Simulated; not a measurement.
Relaxing a trial structure of CCuFS−

The starting geometry of this gas-phase doublet was optimised with GFN2-xTB.

```yaml
atoms:
  - { symbol: C, position_ang: [-0.2711, -0.2734, 0.1053] }
  - { symbol: Cu, position_ang: [0.8867, 0.9580, 0.8294] }
  - { symbol: F, position_ang: [-1.4759, -0.1037, -0.6445] }
  - { symbol: S, position_ang: [-0.5977, -0.1904, 1.8943] }
```

Q: Predict what becomes of its bonds when it is optimised with PBE0-D3(BJ)/def2-SVPD.

A: A bond breaks, giving a structure given below by its coordinates. Contacts that open: Cu2–S4 (2.16 → 3.20 Å).

The energy falls by 1.01 eV over 12 steps:

```
step  E − E(last) (eV)
   1             1.015
   2             0.784
   3             0.630
   5             0.139
   6             0.044
   7             0.037
   8             0.001
  10             0.000
  11             0.000
  12             0.000
```

Final geometry (Å):

```yaml
atoms:
  - { symbol: C, position_ang: [-0.4225, 0.0652, 0.5267] }
  - { symbol: Cu, position_ang: [1.1593, 1.1294, 0.3484] }
  - { symbol: F, position_ang: [-1.1968, -0.1542, -0.5853] }
  - { symbol: S, position_ang: [-0.9980, -0.6499, 1.8947] }
```

No frequencies were run, so the end isn't proven a minimum. Open shells are spin-unrestricted. Run with an electronic-structure code, 80 s on 2 threads of Arm Neoverse V1, with other jobs on the host.
